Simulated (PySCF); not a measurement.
Calculation: PySCF with PBE-D3(BJ)/def2-TZVP // TPSS-D3(BJ)/def2-SVP. All species are isolated molecules in the gas phase. 

Reference species: [Cu(CO)(CH3)] (neutral, multiplicity 1).

- LUMO = -3.18 eV
- charge on the central atom (Mulliken) = -0.11 e

Changed species: [Cu(NH3)(CH3)] (L = NH3, X = CH3; the reference has L = CO, X = CH3).

Task: Give the shifts of the LUMO and charge on the central atom (Mulliken).

Result: the LUMO rises by 1.99 eV, to -1.19 eV; the charge on the central atom (Mulliken) decreases by 0.02 e, to -0.13 e.
